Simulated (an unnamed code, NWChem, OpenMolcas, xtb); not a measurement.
Ligand exchange: HBr + C3H9N → NH3 + C3H7Br

Gas-phase species: HBr (hydrogen bromide), singlet; C3H9N (propylamine) `CCCN`, singlet; NH3 `N`, singlet; C3H7Br (1-bromopropane) `CCCBr`, singlet. The partners trade Br for NH2: H–Br and C–NH2 bonds give way to H–NH2 and C–Br.

Shapes, held fixed at every level: PBE0-D4/def2-TZVP. Flexible molecules stand in one conformer, not always the lowest. Programs: unnamed code, NWChem 7.3.0, OpenMolcas 26.06, xtb 6.7.1. A level may come from different programs for different species; with the same settings they agree closely. Electronic energies: no zero-point or thermal term.

Estimate ΔE of this reaction.

The highest level, CCSD(T)/def2-TZVPP, gives ΔE = -28.4 kJ/mol; the levels span -28.5 to -5.7. The column of differences is taken from that level and isn't an error. No measured value is set beside it here. Relativity is left out for Br. Outer-core shells of Br are correlated, in sets that cover them unevenly.

```tsv
level	kind	ΔE (kJ/mol)	less CCSD(T)/def2-TZVPP
GFN1-xTB	semi-empirical	-15.1	+13.3
HF/def2-SVP	Hartree–Fock	-5.7	+22.7
PBE-D4/def2-TZVPP	GGA	-28.4	0.0
B3LYP/6-31G* (Cartesian functions)	global hybrid	-21.0	+7.4
B3LYP-D4/def2-TZVPP	global hybrid	-28.5	-0.1
PBE0-D4/def2-TZVPP	global hybrid	-27.0	+1.4
wB97X-V/def2-TZVPP	range-separated hybrid	-25.4	+3.0
CCSD(T)/def2-TZVPP	coupled cluster or CI	-28.4	0.0
```

The unnamed code was a development build.
